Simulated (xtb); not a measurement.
xtb input (GFN2-xTB):

```bash
xtb mol.xyz --gfn 2 --sp --chrg 1 --uhf 0
```
mol.xyz:
```
6

C     -0.63163360     0.23047242     0.02745480
N      0.56164908    -0.20493625    -0.02441283
H     -1.46106849    -0.46734349    -0.01134229
H     -0.81208885     1.29678017     0.11014810
H      1.36386217     0.42161568     0.00949276
H      0.76755320    -1.19933311    -0.10213757
```

End of the output:

```
         :::::::::::::::::::::::::::::::::::::::::::::::::::::
         ::                     SUMMARY                     ::
         :::::::::::::::::::::::::::::::::::::::::::::::::::::
         :: total energy              -6.603722494520 Eh    ::
         :: gradient norm              0.025025045481 Eh/a0 ::
         :: HOMO-LUMO gap              4.548913940834 eV    ::
         ::.................................................::
         :: SCC energy                -6.715660268775 Eh    ::
         :: -> isotropic ES            0.129036961876 Eh    ::
         :: -> anisotropic ES         -0.021064833011 Eh    ::
         :: -> anisotropic XC          0.013991734172 Eh    ::
         :: -> dispersion             -0.000880522900 Eh    ::
         :: repulsion energy           0.111937774254 Eh    ::
         :: add. restraining           0.000000000000 Eh    ::
         :: total charge               1.000000000000 e     ::
         :::::::::::::::::::::::::::::::::::::::::::::::::::::

           -------------------------------------------------
          |                Property Printout                |
           -------------------------------------------------

    * Orbital Energies and Occupations

         #    Occupation            Energy/Eh            Energy/eV
      -------------------------------------------------------------
         1        2.0000           -0.9492947             -25.8316
         2        2.0000           -0.8685571             -23.6346
         3        2.0000           -0.8428521             -22.9352
         4        2.0000           -0.7946728             -21.6241
         5        2.0000           -0.7904826             -21.5101
         6        2.0000           -0.7263015             -19.7637 (HOMO)
         7                         -0.5591320             -15.2148 (LUMO)
         8                         -0.2335384              -6.3549
         9                         -0.1271688              -3.4604
        10                         -0.1153936              -3.1400
        11                          0.1293217               3.5190
        12                          0.2092188               5.6931
      -------------------------------------------------------------
                  HL-Gap            0.1671695 Eh            4.5489 eV
             Fermi-level           -0.6427168 Eh          -17.4892 eV

     #   Z          covCN         q      C6AA      α(0)
     1   6 C        2.761     0.059    26.650     8.454
     2   7 N        2.630    -0.018    21.608     6.904
     3   1 H        0.925     0.193     1.136     1.667
Note: The following floating-point exceptions are signalling: IEEE_DENORMAL
normal termination of xtb
     4   1 H        0.925     0.193     1.136     1.667
     5   1 H        0.860     0.286     0.755     1.361
     6   1 H        0.860     0.286     0.755     1.361

 Mol. C6AA /au·bohr⁶  :        186.632073
 Mol. C8AA /au·bohr⁸  :       3964.775097
 Mol. α(0) /au        :         21.413233

Wiberg/Mayer (AO) data.
largest (>0.10) Wiberg bond orders for each atom

 ---------------------------------------------------------------------------
     #   Z sym  total        # sym  WBO       # sym  WBO       # sym  WBO
 ---------------------------------------------------------------------------
     1   6 C    3.794 --     2 N    1.919     4 H    0.937     3 H    0.937
     2   7 N    3.710 --     1 C    1.919     5 H    0.894     6 H    0.894
     3   1 H    0.963 --     1 C    0.937
     4   1 H    0.963 --     1 C    0.937
     5   1 H    0.918 --     2 N    0.894
     6   1 H    0.918 --     2 N    0.894
 ---------------------------------------------------------------------------

Topologies differ in total number of bonds
Writing topology from bond orders to xtbtopo.mol

molecular dipole:
                 x           y           z       tot (Debye)
 q only:        0.236      -0.086      -0.010
   full:        0.306      -0.112      -0.013       0.829
molecular quadrupole (traceless):
                xx          xy          yy          xz          yz          zz
 q only:        2.999      -0.948       0.714      -0.180       0.349      -3.713
  q+dip:        3.218      -0.522       1.921      -0.175       0.540      -5.140
   full:        2.750      -0.659       1.144      -0.157       0.390      -3.893

           -------------------------------------------------
          | TOTAL ENERGY               -6.603722494520 Eh   |
          | GRADIENT NORM               0.025025045481 Eh/α |
          | HOMO-LUMO GAP               4.548913940834 eV   |
           -------------------------------------------------

------------------------------------------------------------------------
------------------------------------------------------------------------
 total:
 SCF:
```
